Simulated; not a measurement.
All-electron atom: N4+ in 1s1 2s1 3s1 (not the ground configuration).

All-electron calculation, scalar-relativistic Kohn-Sham, PBE, spin-polarised, spherical densities, finite nucleus; open shells are filled with parallel spins first; Fermi nuclear charge, rms radius 2.5582 fm. Program: a radial shooting solver on a logarithmic mesh with Libxc functionals.

Energy parts (hartree):
part                     energy
total                 -31.02398
kinetic                31.04099
electron-nucleus      -64.27038
Hartree                 5.27212
exchange-correlation   -3.06671

Orbitals (lengths in bohr, moments of r in powers of bohr):
1s up: occ. 1; eigenvalue (hartree) -21.04109; <r^4> 0.01000
2s up: occ. 1; eigenvalue (hartree) -4.04558; <r^4> 1.766
2p up: occ. 0; eigenvalue (hartree) -3.78138; <r^4> 1.245
3s up: occ. 1; eigenvalue (hartree) -1.51613; <r^4> 51.30
3d up: occ. 0; eigenvalue (hartree) -1.32565; <r^4> 32.04
4s up: occ. 0; eigenvalue (hartree) -0.74014; <r^4> 584.0
4f up: occ. 0; eigenvalue (hartree) -0.64937; <r^4> 284.9

The highest occupied level is 3s up at -41.256 eV. The configuration is held as typed, so some empty levels lie below it. Spin moment in Bohr magnetons: 3. The spin density at the nucleus is 125.3 e/bohr^3 (1s 111.4, 2s 11.3, 3s 2.6). Summed over all electrons, <r^2> = 7.055 bohr^2, which gives a Langevin (diamagnetic) susceptibility term of -5.59 x 10^-6 cm^3/mol.

Time and hardware: the run behind this needed 0.05 s of wall time on one thread (processor not recorded).
